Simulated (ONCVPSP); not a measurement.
Configuration tests for silicon (ONCV)

| Property | Result |
| --- | --- |
| Element | Si (Z = 14) |
| Generator | ONCVPSP 4.0.1 |
| Type | optimised norm-conserving Vanderbilt (ONCV) |
| Functional | LDA (Perdew-Zunger) |
| Relativity | non-relativistic |
| Frozen core | [Ne] |
| Valence charge | 4 |
| Reference configuration | 3s1 3p3 |
| Partial waves | 3s: rc 1.80 bohr, ncon 4, nbas 7, qcut 2.9 1/bohr, 2 projectors, debl 1.4 Ha; 3p: rc 2.20 bohr, ncon 4, nbas 8, qcut 3.6 1/bohr, 2 projectors, debl 0.6 Ha; d scattering state at 0.15 Ha: rc 2.00 bohr, ncon 4, nbas 8, qcut 4.6 1/bohr, 2 projectors, debl 3.3 Ha |
| Local potential | polynomial inside 1.60 bohr (lpopt 3, dvloc0 3 Ha) |
| Core correction | none |

Energies are relative to the spin-unpolarised reference configuration 3s1 3p3; without spin polarisation the order of configurations can differ from experiment.

| valence configuration | charge | ΔE all-electron (eV) | error AE − PS (meV) |
| --- | --- | --- | --- |
| 3s2 3p2 | 0 | -6.750 | +4.1 |
| 3s2 3p1 | +1 | 1.090 | +2.7 |
| 3s2 3p0 | +2 | 17.217 | +21 |
| 3s1 3p0 | +3 | 51.290 | +172 |

Levels in the configuration 3s2 3p2:

| level | all-electron (eV) | pseudo (eV) |
| --- | --- | --- |
| 3s | -10.839 | -10.848 |
| 3p | -4.178 | -4.179 |

Timing: the ONCVPSP run behind this took 1.9 s (wall time) on one thread (processor not recorded).
